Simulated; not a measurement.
Species: Hs+. Configuration: [Rn] 5f14 6d5 7s2.

Method: scalar-relativistic Kohn-Sham, PBE, spin-unpolarised, spherical densities, point nucleus; computed with a radial shooting solver on a logarithmic mesh with Libxc functionals.

Energy parts (hartree):
| part | energy |
|---|---|
| total | -42624.6173 |
| kinetic | 55473.6299 |
| electron-nucleus | -112763.8024 |
| Hartree | 15302.9633 |
| exchange-correlation | -637.4080 |

Orbitals (lengths in bohr, moments of r in powers of bohr; <r^-3> diverges for s and p1/2; r(max) is where P^2 peaks):
\begin{tabular}{lrrrr}
orbital & occ. & eigenvalue (hartree) & <r^-3> & r(max) \\ \hline
1s & 2 & -6437.443 & - & 0.005744 \\
2s & 2 & -1287.695 & - & 0.03662 \\
2p & 6 & -986.0756 & 97690 & 0.03347 \\
3s & 2 & -341.4694 & - & 0.1055 \\
3p & 6 & -260.6964 & 25310 & 0.1133 \\
3d & 10 & -209.0188 & 2337 & 0.09361 \\
4s & 2 & -95.56023 & - & 0.2340 \\
4p & 6 & -69.44786 & 7223 & 0.2598 \\
4d & 10 & -49.76133 & 625.4 & 0.2624 \\
4f & 14 & -30.92260 & 146.3 & 0.2220 \\
5s & 2 & -23.96884 & - & 0.4692 \\
5p & 6 & -15.40798 & 1995 & 0.5348 \\
5d & 10 & -8.38362 & 149.8 & 0.5904 \\
5f & 14 & -1.94290 & 23.37 & 0.6696 \\
6s & 2 & -4.24662 & - & 0.9494 \\
6p & 6 & -2.09168 & 356.5 & 1.159 \\
6d & 5 & -0.51771 & 13.49 & 1.571 \\
7s & 2 & -0.58027 & - & 2.269 \\
\end{tabular}

The highest occupied level is 6d at -14.088 eV. The density falls to 0.001 e/bohr^3 at r = 4.30 bohr. Summed over all electrons, <r^2> = 71.65 bohr^2, which gives a Langevin (diamagnetic) susceptibility term of -56.8 x 10^-6 cm^3/mol.

Timing: the calculation behind this took 0.2 s of wall time on one thread (processor not recorded).
